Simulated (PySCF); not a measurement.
## SiGeH5O3F

The system: SiGeH5O3F, a small molecule; neutral, singlet. The structure, one conformer, was relaxed in the gas phase by PBE0-D3(BJ)/def2-SVP. No frequency run checks that it is a minimum.

SMILES: O[Si](O)(F)[O][GeH3]

```xyz
11

Si    0.937    0.508    0.267
O    -0.438    0.481   -0.596
Ge   -1.912   -0.527   -0.485
O     2.291    0.509   -0.659
O     0.953   -0.805    1.246
F     0.951    1.858    1.157
H    -2.501   -0.377    0.926
H    -2.856    0.039   -1.555
H    -1.527   -1.984   -0.783
H     2.395    1.235   -1.281
H     1.740   -0.964    1.775
```
Atom numbers follow the order of the file, from 1.

Shieldings: GIAO PBE0/pcSseg-1. Shifts are against computed references at the same level: H TMS (σ 31.27 ppm), Si TMS (σ 352.0 ppm). Core levels by delta-SCF with SCAN, pcX-2 on the ionised atom and pcseg-1 elsewhere, spin-free X2C (2p3/2 is the spin-free 2p value less a third of a first-order spin-orbit splitting); from the vacuum level, for chosen atoms.

(1) Give the NMR and core-level values of the distinct atoms.

(2) Which of O2, O4, O5 holds its core electrons tightest, and by how much against the loosest?

(3) By CAM-B3LYP/def2-SVPD (TDDFT singlets, Tamm-Dancoff triplets, ionisation by delta-SCF), where does absorption start, and what does vertical ionisation take?

Results:

(1) 
```
   atoms    bonded to  σ (ppm)  δ (ppm)  core level (eV)
     Si1    1 F + 3 O    428.9    -76.9     2p3/2 109.01
      O2  1 Ge + 1 Si    315.2        -        1s 537.86
     Ge3    1 O + 3 H   1405.9        -                -
      O4   1 Si + 1 H    288.5        -        1s 539.12
      O5   1 Si + 1 H    296.3        -        1s 539.19
      F6         1 Si    322.7        -        1s 692.36
H7 H8 H9         1 Ge    26.06     5.20                -
     H10          1 O    29.44     1.83                -
     H11          1 O    29.46     1.81                -
```

Values are those of this one static structure, with the three H of a rotating XH3 group averaged; atoms that internal rotation interchanges would show their mean in an NMR spectrum.

(2) O5 (bonded to 1 Si + 1 H), by 1.33 eV over O2 (bonded to 1 Ge + 1 Si).

(3) The lowest singlet lies at 7.42 eV (f 0.004), the strongest of the first 6 at 8.62 eV (f 0.082), the lowest triplet at 7.02 eV; vertical ionisation takes 11.28 eV.

Shieldings and excitations lack spin-orbit coupling, which matters at and next to atoms heavier than Zn.

The 3 runs behind this took 3.4 min in all, one thread each of Arm Neoverse V2 on a shared host, launched as `OMP_NUM_THREADS=1 python cluster_run.py task.json out`.
